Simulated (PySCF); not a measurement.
A species of formula C2H7FOSi2 has this rotational fingerprint, computed with PBE0-D3(BJ)/def2-SVP geometry optimisation, gas phase in PySCF 2.14.0:

* Rotational constants: A = 3551, B = 1848, C = 1692 MHz
* Dipole components: |μa| = 0.66 D, |μb| = 1.38 D, |μc| = 0.00 D
* Inertial defect: -117.22 u·Å²
* κ: -0.83

Problem. Which candidate fits, each taken in the one conformer that was computed?
A. `[F:1]/[CH:2]=[CH:3]\[SiH2:4][O:5][SiH3:6]` with C2–C3–Si4–O5 164°, C3–Si4–O5–Si6 -76°
B. `[OH:1][Si@H:2]1[CH2:3][Si@H:4]([F:5])[CH2:6]1` with H–O1–Si2–C3 177°
C. `[OH:1][Si@@H:2]1[CH2:3][SiH2:4][C@@H:5]1[F:6]` with H–O1–Si2–C3 115°, O1–Si2–C3–Si4 -87°, Si2–C3–Si4–C5 -18°, C3–Si4–C5–F6 134°, O1–Si2–C5–Si4 94°
D. `[OH:1][Si@H:2]1[CH2:3][Si@@H:4]([F:5])[CH2:6]1` with H–O1–Si2–C3 -49°, O1–Si2–C3–Si4 96°, Si2–C3–Si4–F5 -90°, C3–Si4–C6–Si2 -20°, O1–Si2–C6–Si4 -96°
E. `[F:1][Si@H:2]1[CH2:3][CH2:4][SiH2:5][O:6]1` with F1–Si2–C3–C4 88°, Si2–C3–C4–Si5 33°, C3–C4–Si5–O6 -26°, C4–Si5–O6–Si2 7°

Solution. D. It is O[Si@H]1C[Si@@H](F)C1, an asymmetric top, point group Cs. The candidates at the same level (rigid rotor, commonest isotopes):

```
                  SMILES  A (MHz)  B (MHz)  C (MHz)  μa (D)  μb (D)  μc (D)  Δ (u·Å²)  point group                        rotor
O[Si@@H]1C[SiH2][C@@H]1F     2652     2442     1576    1.08    0.45    0.99    -76.75           C1               asymmetric top
   O[Si@H]1C[Si@@H](F)C1     3551     1848     1692    0.66    1.38    0.00   -117.22           Cs               asymmetric top
      F[Si@H]1CC[SiH2]O1     3874     1926     1562    1.31    2.01    0.69    -69.29           C1               asymmetric top
     F/C=C\[SiH2]O[SiH3]     6848    869.5    822.4    0.23    1.51    0.24    -40.52           C1  near-prolate asymmetric top
    O[Si@H]1C[Si@H](F)C1     5468     1405     1297    2.00    0.98    0.04    -62.26            –  near-prolate asymmetric top
```

`F/C=C\[SiH2]O[SiH3]` has A 93 % too high; `F[Si@H]1CC[SiH2]O1` has A 9 % too high; `O[Si@@H]1C[SiH2][C@@H]1F` has B 32 % too high; `O[Si@H]1C[Si@H](F)C1` has A 54 % too high. In the right answer the mirror of this Cs structure is the ab plane, so μc vanishes by symmetry (the 0.01 D computed is a residue). No structure here is proved a minimum.

Run times: 5 timed runs behind this (PBE0-D3(BJ)/def2-SVP geometry optimisation; inputs of 13 atoms) needed 37 s to 3.4 min of wall time each (median 1.9 min), on one thread of various Arm Neoverse processors. The hosts were shared, so the times are rough.
